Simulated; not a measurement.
Family: M@Si12 hexagonal prisms. All species are isolated molecules in the gas phase. Each species was relaxed from one start; no search for lower structures was made at this level. Multiplicities of some members were assumed. In the def2 sets, heavy atoms carry core potentials.

The dipole moment from two functionals at the same geometries (r2SCAN-D4/def2-SVP), both: PBE-D3(BJ)/def2-TZVP and r2SCAN-D4/def2-TZVP.

```csv
species,PBE-D3(BJ)/def2-TZVP (D),r2SCAN-D4/def2-TZVP (D)
M = W,0.00,0.00
M = Ru (Ru@Si12),0.00,0.00
M = Os (Os@Si12),0.00,0.00
M = V (V@Si12),0.00,0.00
M = Nb (Nb@Si12),0.00,0.00
M = Ta (Ta@Si12),0.00,0.00
```

Over these rows, drawn at random from the members with no instability flagged (it was tested for open shells, ions and some series alone), PBE minus r2SCAN-D4: mean 0.00 D, from 0.00 D to 0.00 D. These zeros come from symmetry: a hexagonal prism with the metal at its centre has an inversion centre, so its dipole vanishes with either functional. They say nothing about how closely the two functionals agree for polar molecules.
